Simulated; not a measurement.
Reactions of H$_{8}$N$_{2}$Si$_{2}$ (`N[SiH2][SiH2]N`).

Calculated with an electronic-structure code (gas phase, PBE0-D4/def2-TZVP geometries, no zero-point term in ΔE). CCSD(T)/CBS adds triple-zeta CCSD(T) − MP2 to the extrapolated MP2 energy (def2 sets, frozen cores). This one scheme is used for every species. Functionals use def2-TZVPP. B3LYP here is the variant with VWN-RPA as its local correlation; programs differ in this. Elements past krypton have def2 core potentials. For I, In, Se outer-core shells are correlated without core-valence functions, which leaves a few kJ/mol of doubt a bond. Scalar relativity is left out up to krypton. Each species was taken in one conformer, which may not be the lowest.

```json
{"reaction": "`N[SiH2][SiH2]N` + `N=CBN` → `N=C[SiH2][SiH2]N` + `NBN`", "CCSD(T)/CBS(def2) (eV)": "-0.47"}
{"reaction": "`N[SiH2][SiH2]N` + `[CH3][Zn][CH]=N` → `N=C[SiH2][SiH2]N` + `[CH3][Zn][NH2]`", "CCSD(T)/CBS(def2) (eV)": "-0.07"}
{"reaction": "`N[SiH2][SiH2]N` + HI → `N[SiH2]I` + `N[SiH3]`", "CCSD(T)/CBS(def2) (eV)": "-1.14"}
{"reaction": "`N[SiH2][SiH2]N` + `[F][In]([F])[SH]` → `N[SiH2][SiH2]F` + `[NH2][In]([F])[SH]`", "CCSD(T)/CBS(def2) (eV)": "?"}
{"reaction": "`N[SiH2][SiH2]N` + `C#CNCN` → `NCN[SiH2]N` + `C#C[SiH2]N`", "CCSD(T)/CBS(def2) (eV)": "-1.74"}
{"reaction": "`N[SiH2][SiH2]N` + `OC(F)B(F)F` → `N[SiH2]C(O)F` + `N[SiH2]B(F)F`", "CCSD(T)/CBS(def2) (eV)": "0.11"}
{"reaction": "`N[SiH2][SiH2]N` + H₂S → `N[SiH2]S` + `N[SiH3]`", "CCSD(T)/CBS(def2) (eV)": "-0.77"}
{"reaction": "`N[SiH2][SiH2]N` + `[SiH3]C[SeH]` → `N[SiH2][SiH2][SeH]` + `NC[SiH3]`", "CCSD(T)/CBS(def2) (eV)": "?"}
{"reaction": "`N[SiH2][SiH2]N` + `ClC(Cl)I` → `N[SiH2]I` + `N[SiH2]C(Cl)Cl`", "CCSD(T)/CBS(def2) (eV)": "?"}
{"reaction": "`N[SiH2][SiH2]N` + `C=NCF` → `C=NC(F)[SiH2]N` + `N[SiH3]`", "CCSD(T)/CBS(def2) (eV)": "0.01"}
```

(1) Fill in the missing values. (An estimate is asked.)

Largest T1 diagnostic: 0.016, for `[F][In]([F])[SH]`.

Results:

(1) The calculation gave: `N[SiH2][SiH2]N` + `[F][In]([F])[SH]` → `N[SiH2][SiH2]F` + `[NH2][In]([F])[SH]`: -0.48 eV; `N[SiH2][SiH2]N` + `[SiH3]C[SeH]` → `N[SiH2][SiH2][SeH]` + `NC[SiH3]`: +0.20 eV; `N[SiH2][SiH2]N` + `ClC(Cl)I` → `N[SiH2]I` + `N[SiH2]C(Cl)Cl`: -1.88 eV.

Wall times of runs on species here (2 to 14 atoms): PBE0-D4/def2-TZVPP single point (27 runs), 0.25 to 4.5 s each on 2 to 4 threads, plus one NVIDIA H100 GPU for one of the runs; PBE0-D4/def2-TZVP relaxation (27 runs), 0.6 to 70 s each on 2 to 4 threads, plus one NVIDIA H100 GPU for one of the runs; CCSD(T)/def2-TZVPP single point (25 runs), 0.3 s to 4.5 min each on 2 to 4 threads, plus one NVIDIA H100 GPU for 2 of the runs; PBE0-D4/def2-TZVP vibrational analysis (18 runs), 2.9 s to 2.8 min each on 2 to 4 threads. They ran on various AMD EPYC, Arm Neoverse and Intel Xeon processors (where recorded). Some hosts and some GPUs were shared, and the program was a development build.
